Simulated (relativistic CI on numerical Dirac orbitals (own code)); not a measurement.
# Bh XII: q coefficients and field-shift factors

Method of calculation: Dirac-Coulomb-Breit CI, separate exchange-only KLI orbitals for each configuration, derivatives by finite differences, unscaled Slater integrals, QED left out (own radial code, finite nucleus).

CI space (outside the closed core [Xe] 4f14 5d10): 5f¹⁰6s²6p⁶, 5f¹²6s²6p⁴, 5f¹²6s6p⁵, 5f¹²6p⁶, 5f¹¹6s6p⁶, 5f¹¹6p⁶7s, 5f¹⁰6p⁶7s². Levels of other configurations are missing.

With x = (α/α₀)² − 1 an excitation energy changes as ω = ω₀ + qx; K = 2q/ω₀ is the relative enhancement. Terms are leading LS components, so labels can repeat. The field-shift factor is F = δν/δ⟨r²⟩ for the transition from the lowest level.

Lowest level 5f¹²6s²6p⁴ ⁵I8.

```csv
Level,ω₀ (cm⁻¹),q (cm⁻¹),K,F (GHz/fm²)
5f¹²6s²6p⁴ ³I7,4406.1,-64.33,-0.0292,3.24
5f¹²6s²6p⁴ ³H6,5069.6,-2389,-0.943,3.02
5f¹²6s²6p⁴ ³G4,9025.3,1399,0.31,-0.244
5f¹²6s²6p⁴ ³H6,9826.2,3048,0.62,-1.85
5f¹²6s²6p⁴ ³G5,14034.8,2507,0.357,-0.831
5f¹²6s²6p⁴ ³F3,15369.3,1692,0.22,0.46
5f¹²6s²6p⁴ ³F4,16974.6,2984,0.352,-0.95
5f¹²6s²6p⁴ ³G5,19143.0,3657,0.382,2.95
5f¹²6s²6p⁴ ³F2,20643.8,3579,0.347,-0.281
5f¹²6s²6p⁴ ³F4,27374.5,3697,0.27,-0.125
5f¹²6s²6p⁴ ³D2,27841.3,2491,0.179,1.34
5f¹²6s²6p⁴ ³P0,31078.8,5725,0.368,4.9
5f¹²6s²6p⁴ ³D3,33674.7,5439,0.323,4.13
5f¹²6s²6p⁴ ³P1,34964.0,4249,0.243,5.23
5f¹²6s²6p⁴ ³H6,36255.4,11550,0.637,-4.59
5f¹²6s²6p⁴ ³H5,36496.4,27620,1.51,16
5f¹²6s²6p⁴ ⁵I7,39578.6,28450,1.44,16
5f¹²6s²6p⁴ ⁵H6,41046.3,23310,1.14,12
5f¹²6s²6p⁴ ³G3,41373.2,29910,1.45,13.8
5f¹²6s²6p⁴ ⁵G4,42046.5,28970,1.38,16.5
5f¹²6s²6p⁴ ³F4,43147.4,9445,0.438,-5.53
5f¹²6s²6p⁴ ³F2,46733.0,29400,1.26,14.7
5f¹²6s²6p⁴ ³F3,47074.3,28330,1.2,17.2
```

At this charge energies of transitions that change n are usually good to better than 1 %, and those within a shell (Δn = 0) to a few per cent. Terms inside the open d or f shell come out 10 to 20 % too wide with unscaled integrals. Levels and lines within the n = 5 or 6 shells can be off by up to 10 % or somewhat more, and those that change n by about 2 %, since core polarisation is missing. The computed lowest level isn't the tabulated ground level, which NIST ASD gives as 5f10 5I8.
